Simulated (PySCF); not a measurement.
**From orbital energies to the Hartree-Fock energy**

System: CH2N, charge -1, singlet, at a GFN2-xTB geometry (a state made from the parent by changing its charge). Level: HF/def2-SVP (PySCF). Sums are taken with unrounded values, so a last digit can differ.

Occupied orbital energies (Eh, each doubly occupied): -15.21733, -10.99915, -0.86727, -0.47709, -0.31163, -0.23172, -0.15593, -0.02884. One-electron energy -185.02023 Eh, nuclear repulsion 27.50319 Eh.

### Question
Work out the total energy, and say why twice the sum of orbital energies isn't the electronic energy.

### Answer
Twice the sum of the occupied levels is -56.57794 Eh. It holds the one-electron energy once and the electron-electron energy twice, since each pair is counted from both sides: 2Σε = E1 + 2 E2. So E2 = (-56.57794 - (-185.02023))/2 = 64.22115 Eh, and E = E1 + E2 + E_nuc = -93.29590 Eh. PySCF's converged energy is -93.29590 Eh.
